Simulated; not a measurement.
## Two structures, one formula

The two ends of one reaction step of CH₁₆O₂Si₄, singlet (PBE0-D4/def2-TZVP).

A:

```csv
atom,x (Å),y (Å),z (Å)
Si1,-0.7943,-0.0149,-1.0726
Si2,0.6743,0.5167,3.6922
Si3,0.7673,-1.7009,-0.5916
Si4,-2.8200,-1.0287,-1.6625
C5,-0.2007,1.1880,-2.3823
H6,2.0038,1.1698,0.7428
O7,2.2776,1.0446,-0.1783
H8,-1.0921,0.7394,0.1936
O9,0.7491,1.2093,2.1910
H10,2.0059,0.7420,4.2997
H11,0.3926,-0.9399,3.5988
H12,-0.3809,1.1536,4.5228
H13,0.1198,-3.0353,-0.7582
H14,1.2619,-1.6310,0.8090
H15,1.9172,-1.6456,-1.5324
H16,-2.6343,-1.8616,-2.8836
H17,-3.8819,-0.0227,-1.9464
H18,-3.2954,-1.9147,-0.5641
H19,0.7395,1.6360,-2.0566
H20,-0.0304,0.6649,-3.3262
H21,-0.9387,1.9741,-2.5549
H22,3.1642,0.6808,-0.1429
H23,-0.0044,1.0763,1.6027
```

B:

Si1  (-0.574, -0.555, -0.428)
Si2  (-0.571, -0.072, 1.865)
Si3  (1.197, -2.013, -0.902)
Si4  (-2.588, -1.677, -0.828)
C5  (-0.496, 1.019, -1.466)
H6  (2.150, 1.541, 0.573)
O7  (2.406, 0.756, 0.061)
H8  (1.099, 3.714, 0.904)
O9  (1.339, 2.963, 1.452)
H10  (0.759, -0.230, 2.511)
H11  (-1.549, -0.909, 2.614)
H12  (-0.994, 1.352, 2.085)
H13  (0.671, -3.354, -1.291)
H14  (2.075, -2.215, 0.282)
H15  (2.009, -1.498, -2.036)
H16  (-2.722, -2.050, -2.264)
H17  (-3.763, -0.833, -0.466)
H18  (-2.649, -2.923, -0.015)
H19  (0.479, 1.494, -1.344)
H20  (-0.629, 0.778, -2.523)
H21  (-1.283, 1.718, -1.174)
H22  (3.122, 0.349, 0.553)
H23  (0.514, 2.646, 1.837)
(Å)

Basis: def2-TZVPP; cores frozen in the correlated methods. B3LYP uses VWN-RPA correlation.

Question: Which structure is lower at CCSD(T), and by how much? (Judge from chemistry; the value comes from the calculation.)

Answer: Computed: A, by 0.718 eV (electronic energy, against the other). By their contacts, A is a complex of CH₁₀Si₃ ([CH3][SiH]([SiH3])[SiH3]) + SiH₄O ([OH][SiH3]) + H₂O and B is a complex of CH₁₂Si₄ ([CH3][Si]([SiH3])([SiH3])[SiH3]) + H₂O + H₂O.

All methods give the same order:

| method | E(B) − E(A) (eV) |
| --- | --- |
| SPW92 | 0.529 |
| PBE-D4 | 0.491 |
| BLYP-D4 | 0.690 |
| r2SCAN-D4 | 0.667 |
| B97M-V | 0.692 |
| PBE0-D4 | 0.553 |
| B3LYP-D4 | 0.730 |
| r2SCAN0-D4 | 0.687 |
| BHLYP-D4 | 0.804 |
| CAM-B3LYP-D4 | 0.821 |
| wB97X-V | 0.721 |
| wB97M-V | 0.743 |
| B2PLYP | 0.822 |
| PBE-QIDH | 0.682 |
| RPA on PBE | 0.750 |
| HF | 1.070 |
| MP2 | 0.747 |
| CCSD | 0.771 |
| CCSD(T) | 0.718 |

T1 diagnostic: at most 0.013.

Labels in which every atom is bracketed show which atoms are joined, not bond orders.

For scale, one of the runs: CCSD(T)/def2-TZVPP, 485 basis functions, launched by `dft run in.yaml --threads 4 --pin off --events-out ev --progress --plain --max-ram 66560MiB --backend cuda --devices 0, --max-vram 37GiB`. Hardware: 4 CPU threads of an AMD EPYC 7R13 and a share of one NVIDIA H100, shared host. Wall time 7.5 min; peak host memory 2.2 GiB.
